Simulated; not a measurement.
The numbers below are computed, except where a source is named.
Question: The francium ion Fr4+, [Hg] 6p3. Code: a radial shooting solver on a logarithmic mesh with Libxc functionals. Model: non-relativistic Kohn-Sham, exchange-only B88, spin-polarised, spherical densities, point nucleus. Every spin shell is full or empty, so the densities are truly spherical. Functionals are evaluated on that one density, not self-consistently. Rank these exchange functionals by their error against the exact value of the orbitals, and give that value: LDA, B88, PBE, RPBE, OPTX, SOGGA, G96, APBE, SCAN, MS2, Tao-Mo, MVS.

Answer: Exact: -393.245 hartree. From best to worst, with 100 (|E| - |E exact|)/|E exact| (equal figures are ties): SCAN +0.01, B88 +0.02, MVS +0.04, APBE +0.19, RPBE -0.26, PBE -0.38, G96 +0.43, MS2 -0.70, Tao-Mo -0.87, SOGGA -1.79, OPTX +1.95, LDA -3.71.

The run behind this needed 0.32 s on one thread (processor not recorded).
